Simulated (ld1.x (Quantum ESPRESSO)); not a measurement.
**Configuration tests for curium (RRKJ)**

- Element: curium
- Generator: ld1.x (Quantum ESPRESSO) 7.5
- Type: norm-conserving RRKJ (Kleinman–Bylander form)
- Functional: revPBE
- Relativity: fully relativistic
- Frozen core: [Xe] 4f14 5d10
- Valence charge: 18
- Reference configuration: 5f7 6s2 6p6 6d1 7s2 7p0
- Partial waves: 6p (bound): rc 2.80 bohr; 6d (bound): rc 2.20 bohr; 5f (bound): rc 1.55 bohr; 6s (bound): rc 1.45 bohr
- Local potential: the s channel
- Core correction: none
- rho0: 0.01

Open shells are filled in proportion to 2j + 1 (rel_dist='average').

Occupied shells without a wave of their own: 7s. They enter only through the test configuration that unscreens the potential.

Energies are relative to the spin-unpolarised reference configuration 5f7 6s2 6p6 6d1 7s2 7p0; without spin polarisation the order of configurations can differ from experiment.

(1) Give the all-electron excitation energy and the error of the potential for: 5f7 6s2 6p6 6d1 7s1 7p0; 5f7 6s2 6p6 6d1 7s0 7p0; 5f7 6s2 6p6 6d0 7s0 7p0; 5f6 6s2 6p6 6d2 7s1 7p0; 5f8 6s2 6p6 6d0 7s2 7p0; 5f7 6s2 6p6 6d1.5 7s1.5 7p0; 5f7 6s2 6p6 6d1 7s0 7p1.

Levels in the configuration 5f7 6s2 6p6 6d0 7s0 7p0:

```tsv
level	all-electron (eV)	pseudo (eV)
5f j=5/2	-31.184	-31.251
5f j=7/2	-29.761	-29.830
6s j=1/2	-79.627	-79.718
6p j=1/2	-58.796	-58.866
6p j=3/2	-46.600	-46.682
```

A Bessel basis up to 400 Ry misses an occupied level by 0.79 Ry, so cutoffs and ghosts were not judged.

Results:

(1)

```
      valence configuration  charge  ΔE all-electron (eV)  error AE − PS (meV)
    5f7 6s2 6p6 6d1 7s1 7p0      +1                 7.068                  -91
    5f7 6s2 6p6 6d1 7s0 7p0      +2                19.759                 -230
    5f7 6s2 6p6 6d0 7s0 7p0      +3                38.369                 -312
    5f6 6s2 6p6 6d2 7s1 7p0      +1                13.644                 -124
    5f8 6s2 6p6 6d0 7s2 7p0       0                -3.248                 +7.5
5f7 6s2 6p6 6d1.5 7s1.5 7p0       0                 1.262                  -35
    5f7 6s2 6p6 6d1 7s0 7p1      +1                11.381                 -103
```

The 7s level has no wave, so the channel is fitted at the deeper level alone: the likely source of the large errors.

The run behind this took 6.5 s (wall time) on one thread (processor not recorded).
